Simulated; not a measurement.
Values are calculated unless marked as measured or tabulated.
Ac XLIV, 46 electrons, occupied as [Kr] 4d10. Code: a radial shooting solver on a logarithmic mesh with Libxc functionals. Model: non-relativistic Kohn-Sham, LB94 model potential, spin-polarised, spherical densities, point nucleus; relativity is left out, which matters for an element this heavy.

Unscreened Slater integrals over Kohn-Sham orbitals (hartree). They are taken over the spin-up orbitals.

integral,value
"F0(4d,4d)",2.6461
"F2(4d,4d)",1.3522
"F4(4d,4d)",0.92102
"F0(4d,4p)",2.5944
"F2(4d,4p)",1.3302
"G1(4d,4p)",1.6151
"G3(4d,4p)",1.0448
"F0(4d,4s)",2.5781
"G2(4d,4s)",1.2307
"F0(4d,3d)",3.3906
"F2(4d,3d)",0.99937
"F4(4d,3d)",0.50072
"G0(4d,3d)",0.30758
"G2(4d,3d)",0.39660
"G4(4d,3d)",0.31470
"F0(4p,4p)",2.5547
"F2(4p,4p)",1.3380
"F0(4p,4s)",2.5397
"G1(4p,4s)",1.7129
"F0(4p,3d)",3.2561
"F2(4p,3d)",0.90258
"G1(4p,3d)",0.28705
"G3(4p,3d)",0.28925
"F0(4s,4s)",2.5266
"F0(4s,3d)",3.2080
"G2(4s,3d)",0.27101
"F0(3d,3d)",6.2470
"F2(3d,3d)",3.2191
"F4(3d,3d)",2.0796

The run behind this took 0.15 s of wall time on one thread (processor not recorded).
